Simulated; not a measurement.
Coulomb parameter of the 6d shell of neutral hassium in the model configuration [Rn] 5f14 6d7 7s1, as a second difference U = [E(n + 0.5) + E(n - 0.5) - 2 E(n)] / (0.5)^2 with all orbitals relaxed. "Bare": the charge of the atom changes with n. "Screened": the 7s shell takes up the change at fixed total charge, which measures U(6d,6d) + U(7s,7s) - 2 U(6d,7s). Calculated with a radial shooting solver on a logarithmic mesh with Libxc functionals: scalar-relativistic Kohn-Sham, r2SCAN, spin-unpolarised, spherical densities, finite nucleus; meta-GGA in the generalised Kohn-Sham scheme; Fermi nuclear charge, rms radius 5.97 fm (estimated from 0.836 A^(1/3) + 0.57 fm).

case                   configuration  E - E(n) (eV)
start              [Rn] 5f14 6d7 7s1          0.000
bare +0.5        [Rn] 5f14 6d7.5 7s1         -1.285
bare -0.5        [Rn] 5f14 6d6.5 7s1          3.242
screened +0.5  [Rn] 5f14 6d7.5 7s0.5          1.456
screened -0.5  [Rn] 5f14 6d6.5 7s1.5         -1.410

U(bare) = 7.829 eV, U(screened by 7s) = 0.183 eV, against the Slater integral F0(6d,6d) = 11.659 eV with frozen orbitals. The step up makes a negative ion, whose loosely bound charge lowers the bare value.

Cost: 5 timed runs behind this took 0.22 to 0.24 s of wall time each (median 0.22 s), on one thread (processor not recorded).
